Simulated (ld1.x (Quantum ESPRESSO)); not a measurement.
# Pseudopotential generation for Np: ultrasoft, Wu–Cohen, scalar-relativistic.

Input for ld1.x (Quantum ESPRESSO) 7.5:

```
&input
   title='Np', zed=93., rel=1, dft='WC', iswitch=3,
   config='[Rn] 5f4 6d1 7s2 7p0',
   nld=4, rlderiv=2.85, eminld=-6.0, emaxld=5.0, deld=0.02
 /
 &inputp
   pseudotype=3, tm=.true., lloc=-1, rcloc=1.15,
   nlcc=.true.,
   which_augfun='PSQ', rmatch_augfun=0.55,
   file_pseudopw='Np.UPF', file_wfcaegen='ae.wfc', file_wfcncgen='nc.wfc', file_beta='beta', file_chi='chi', file_wfcusgen='us.wfc'
 /
8
6S  1  0   2.00   0.00  1.80  2.40  0.0
7S  2  0   2.00   0.00  1.80  2.40  0.0
6P  2  1   6.00   0.00  2.30  2.60  0.0
7P  3  1   0.00   0.00  2.30  2.60  0.0
6D  3  2   1.00   0.00  0.80  1.05  0.0
6D  3  2   0.00   0.50  0.80  1.05  0.0
5F  4  3   4.00   0.00  1.30  1.75  0.0
5F  4  3   0.00   2.25  1.30  1.75  0.0
 &test
   configts(1)='5f4 6s2 6p6 6d1 7s2 7p0'
 /
```

Command:

```bash
ld1.x < Np.in > Np.out
```

The program printed (shortened: banner, matrices, multipoles, cross overlaps and the repeated all-electron block are left out):

```
[... start of the log left out ...]
     s(6P/6P) =  1.000000  <r> =   1.7817  <r2> =    3.5769  r(max) =   1.5760
     s(5F/5F) =  1.000000  <r> =   1.4127  <r2> =    2.5133  r(max) =   1.0176
     s(6D/6D) =  1.000000  <r> =   3.2307  <r2> =   12.5792  r(max) =   2.3511
     s(7S/7S) =  1.000000  <r> =   3.9653  <r2> =   17.7736  r(max) =   3.4209
     s(7P/7P) =  1.000000  <r> =   6.0268  <r2> =   42.0231  r(max) =   4.7942

     ------------------------ End of All-electron run ------------------------

     --------------------- Generating US pseudopotential ---------------------

      Generating local potential from pseudized AE potential:
      Matching radius rcloc =   1.1500

      Local pseudo, rcloc= 1.153 Estimated cut-off energy=    18.75 Ry

      Computing core charge for nlcc:

       r > 1.08 : true rho core
       r < 1.08 : rho core = a sin(br)/r    a=  24.49  b=   2.47

      Integrated core pseudo-charge :  14.05
      Wfc-us  6S rcutus= 2.381  Estimated cut-off energy=     9.96 Ry
      Wfc-us  7S rcutus= 2.381  Estimated cut-off energy=    20.03 Ry
      Wfc-us  6P rcutus= 2.631  Estimated cut-off energy=    12.29 Ry
      Wfc-us  7P rcutus= 2.631  Estimated cut-off energy=    22.19 Ry
      Wfc-us  6D rcutus= 1.043  Estimated cut-off energy=   150.85 Ry
      Wfc-us  6D rcutus= 1.043  Estimated cut-off energy=   155.74 Ry
      Wfc-us  5F rcutus= 1.764  Estimated cut-off energy=    50.92 Ry
      Wfc-us  5F rcutus= 1.764  Estimated cut-off energy=    84.41 Ry

 %%%%%%%%%%%%%%%%%%%%%%%%%%%%%%%%%%%%%%%%%%%%%%%%%%%%%%%%%%%%%%%%%%%%%%%%%%%%%%
     Error in routine find_q (1):
     too many iterations
 %%%%%%%%%%%%%%%%%%%%%%%%%%%%%%%%%%%%%%%%%%%%%%%%%%%%%%%%%%%%%%%%%%%%%%%%%%%%%%

     stopping ...
```

The run stopped because no Bessel wave vectors were found that match the logarithmic derivative at the chosen radius.

The run took about 0.22 s on one core of a shared server CPU.
